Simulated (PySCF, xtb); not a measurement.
B(Cl)(H)(iPr) (C3H8BCl), SMILES CC(C)BCl. The values are those of a single conformer.

Harmonic wavenumbers (cm⁻¹) from GFN2-xTB (xtb) at its own minimum, in rising order: 35, 174, 204, 231, 301, 383, 433, 692, 745, 852, 944, 960, 994, 1014, 1081, 1148, 1186, 1262, 1288, 1406, 1422, 1497, 1503, 1508, 1510, 2596, 2874, 3021, 3026, 3031, 3037, 3042, 3043.

Question: What does PySCF with PBE-D3(BJ)/def2-SVP give at its own minimum? (An estimate is asked for; the answer gives what the named calculation found.)

Answer: 48, 179, 213, 234, 300, 358, 421, 706, 790, 845, 885, 920, 948, 968, 1062, 1122, 1151, 1225, 1282, 1333, 1353, 1406, 1418, 1426, 1435, 2560, 2855, 2963, 2967, 3044, 3047, 3061, 3067. Paired by order, the mean absolute difference is 35 cm⁻¹ and the zero-point energies are 66.4 and 65.2 kcal/mol.
